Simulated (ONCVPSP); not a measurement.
# Cm (Z = 96) ONCV: all-electron and pseudo phase curves

```
Element                 : Cm
Generator               : ONCVPSP 4.0.1
Type                    : optimised norm-conserving Vanderbilt (ONCV)
Functional              : PBE
Relativity              : fully relativistic
Frozen core             : [Xe] 4f14
Valence charge          : 28
Reference configuration : 5d10 5f7 6s2 6p6 6d1 7s1.5 (charge +0.5)
Partial waves           : 6s+7s: rc 2.05 bohr, ncon 3, nbas 7, qcut 4.5 1/bohr, 2 projectors; 6p: rc 1.90 bohr, ncon 4, nbas 9, qcut 4.6 1/bohr, 1 projector; 5d+6d: rc 1.45 bohr, ncon 4, nbas 8, qcut 13.1 1/bohr, 2 projectors; 5f: rc 1.25 bohr, ncon 4, nbas 9, qcut 12.3 1/bohr, 1 projector
Local potential         : polynomial inside 0.95 bohr (lpopt 5, dvloc0 0 Ha)
Core correction         : Teter function fitted to the true core (icmod 2), fcfact 0.25
```

Open shells are filled in proportion to 2j + 1.

The phase is arctan(r·R′/R) of the radial function R(r), unwrapped; energies in Ha, scanned from -6 to 5 Ha. A pole is an energy at which the radial function vanishes at the test radius. The pseudo phase is shifted by a multiple of π to meet the all-electron one at the reference energy, and phase errors are pseudo minus all-electron; the curves can meet again beyond the range given. Levels narrower than the energy grid can be missing from the lists of poles.

```tsv
channel	radius (bohr)	reference energy (Ha)	poles, all-electron	poles, pseudo	unbroken range about the reference energy with phases within 0.05 rad	phase error 1 Ha above the reference energy (rad)
s	2.08	-0.26	-1.79, 4.84	-1.79, 3.35	below 2.8	-0.013
p3/2	1.92	-0.96	0.53	0.42, 4.67	below 1.2	-0.008
p1/2	1.92	-1.40	-0.48	-0.51, 4.94	below 0.8	-0.006
d5/2	1.47	-0.17	-4.03	-4.03	the whole range	+0.000
d3/2	1.47	-0.19	-4.50	-4.50	the whole range	+0.000
f7/2	1.27	-0.33	2.00	2.02	the whole range	+0.001
f5/2	1.27	-0.38	1.85	1.87	the whole range	+0.001
```

Note: ghosts flagged at negative energy: s at -365.6 eV, p3/2 at -255.8 eV, p1/2 at -196.3 eV; GHOST(+) flagged for s at 101.5 eV. A true bound ghost makes a file unfit for plane-wave use.

Phases in the p1/2 channel:

| E (Ha) | all-electron | pseudo |
| --- | --- | --- |
| -5.96 | 1.358 | 1.358 |
| -5.40 | 1.339 | 1.338 |
| -4.84 | 1.312 | 1.311 |
| -4.28 | 1.275 | 1.274 |
| -3.72 | 1.217 | 1.215 |
| -3.16 | 1.111 | 1.106 |
| -2.60 | 0.846 | 0.836 |
| -2.04 | -0.154 | -0.168 |
| -1.48 | -1.185 | -1.185 |
| -0.92 | -1.467 | -1.469 |
| -0.36 | -1.592 | -1.599 |
| 0.20 | -1.679 | -1.696 |
| 0.76 | -1.764 | -1.806 |
| 1.32 | -1.876 | -2.006 |
| 1.88 | -2.082 | -2.666 |
| 2.44 | -2.628 | -4.008 |
| 3.00 | -3.714 | -4.417 |
| 3.56 | -4.238 | -4.560 |
| 4.12 | -4.431 | -4.637 |
| 4.68 | -4.527 | -4.691 |

Run time: the ONCVPSP run behind this took 6.4 s on one thread (processor not recorded).
